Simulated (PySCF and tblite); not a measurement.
Results of a calculation; reference values are marked as such.
# Conformer ensemble of C₄H₆O₃, numbered as in [CH3:1][O:2]/[CH:3]=[CH:4]/[C:5](=[O:6])[OH:7]

Search: ETKDG and KDG, MMFF94s, GFN2-xTB, 150 starts; geometries at GFN2-xTB. Free energies are r2SCAN-D3(BJ)/def2-SVPD single points with GFN2-xTB rigid-rotor and vibrational terms (modes under about 100 cm⁻¹ blended into free rotors). Symmetry numbers and mirror images are counted. Conformers within 3 kcal/mol (GFN2-xTB free energy) were kept, 4 at most. GIAO shieldings: PW91/def2-SVP. Codes: tblite and PySCF.

Torsions listed: C1–O2–C3–C4, C3–C4–C5–O7, O6–C5–O7–H7.

```csv
conformer,shape,symmetry,E(GFN2) kcal/mol,E(DFT) kcal/mol,G(298.15 K) kcal/mol,weight %,dipole D
1,"0°, 180°, 0°",Cs,0.00,0.00,0.00,50.2,3.26
2,"0°, 0°, 0°",Cs,0.53,0.11,0.14,39.5,2.85
3,"180°, 180°, 0°",Cs,1.93,1.86,1.21,6.6,2.57
4,"-179°, 0°, 0°",Cs,2.88,2.24,1.54,3.7,4.67
```

Weights (%) against temperature:

| T (K) | 1 | 2 | 3 | 4 | S(mix) cal/mol/K |
| --- | --- | --- | --- | --- | --- |
| 150 | 59.4 | 39.8 | 0.6 | 0.2 | 1.43 |
| 200 | 56.2 | 40.8 | 2.1 | 0.9 | 1.61 |
| 250 | 53.1 | 40.5 | 4.2 | 2.1 | 1.82 |
| 298.15 | 50.2 | 39.5 | 6.6 | 3.7 | 2.02 |
| 400 | 44.8 | 36.6 | 11.2 | 7.4 | 2.31 |

Coordinates of conformer 1 (Å):

```xyz
13

C    -2.288   -0.083    0.534
O    -1.433   -1.204    0.426
C    -0.137   -0.984    0.228
C     0.510    0.184    0.109
C     1.951    0.191   -0.105
O     2.666   -0.779   -0.194
O     2.437    1.445   -0.200
H    -3.288   -0.481    0.691
H    -2.268    0.514   -0.382
H    -2.003    0.546    1.382
H     0.418   -1.912    0.163
H     0.036    1.149    0.161
H     3.395    1.413   -0.342
```

Coordinates of conformer 2 (Å):

```xyz
13

C    -2.317    0.082    0.003
O    -1.431   -1.005    0.184
C    -0.126   -0.781    0.050
C     0.496    0.368   -0.245
C     1.945    0.462   -0.360
O     2.546    1.476   -0.625
O     2.592   -0.703   -0.140
H    -2.234    0.490   -1.008
H    -2.119    0.874    0.730
H    -3.318   -0.316    0.157
H     0.440   -1.689    0.214
H    -0.025    1.296   -0.417
H     3.546   -0.555   -0.234
```

The minima are those of GFN2-xTB; planar forms about aryl–S or allylic bonds may be saddles in DFT.

Cost: the run behind this (13 atoms in its input) took 2.1 min on one thread of AMD EPYC 9R45. The host was shared with other jobs, which can slow a run.
